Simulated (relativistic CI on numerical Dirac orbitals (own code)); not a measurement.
## U LXXIX: q coefficients

Method of calculation: Dirac-Coulomb-Breit CI, orbitals from a KLI potential per configuration, derivatives by finite differences, unscaled Slater integrals, QED left out (own radial code, finite nucleus).

Configuration list (outside the closed core [Ne]): 3s²3p², 3s²3p3d, 3s3p³, 3s²3d², 3p⁴, 3s3p²3d, 3p²3d², 3s3p3d². Levels of other configurations are missing.

With x = (α/α₀)² − 1 an excitation energy changes as ω = ω₀ + qx; K = 2q/ω₀ is the relative enhancement. Terms are leading LS components, so labels can repeat.

Lowest level 3s²3p² ³P0.

```
       Level  ω₀ (cm⁻¹)   q (cm⁻¹)
  3s²3p² ³P1    8308285   1.18e+07
  3s²3p² ¹D2    8402497  1.178e+07
  3s3p³ ³P°2   10368541  1.256e+07
  3s3p³ ¹P°1   10614547  1.239e+07
3s²3p3d ³F°2   10674596  1.197e+07
3s²3p3d ³D°1   11237514  1.228e+07
3s²3p3d ³P°2   12677505  1.387e+07
3s²3p3d ³F°3   12701536  1.389e+07
 3s3p²3d ³D1   12775831  1.278e+07
 3s3p²3d ³D2   12859460  1.279e+07
 3s3p²3d ³D3   14733113  1.467e+07
 3s3p²3d ³D2   14888350  1.472e+07
  3s²3p² ³P2   16797382  2.363e+07
```

At this charge energies of transitions that change n are usually good to better than 1 %, and those within a shell (Δn = 0) to a few per cent.

Task: Which transition from the lowest level has the largest |K|?

Result: 3s²3p² ³P1 at 8308285 cm⁻¹, K = 2.84.
